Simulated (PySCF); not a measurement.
Correlation energy of In⁻ (indium, charge -1)

[Kr] 4d10 5s2 5p2, high-spin 3P determinant. Computed with PySCF 2.14 in aug-cc-pVQZ-DK3, with scalar relativity by spin-free X2C-1e. Frozen: [Kr] 4d10; 4 electrons correlated.

```
  level  correlation energy (mhartree)
   CCSD                         -53.84
    (T)                          -2.30
CCSD(T)                         -56.14
```

Diagnostics: T1 = 0.015, D1 = 0.0354, largest double amplitude 0.063.

Cost of the coupled-cluster step: roughly 23 core-seconds, for 4 correlated electrons.
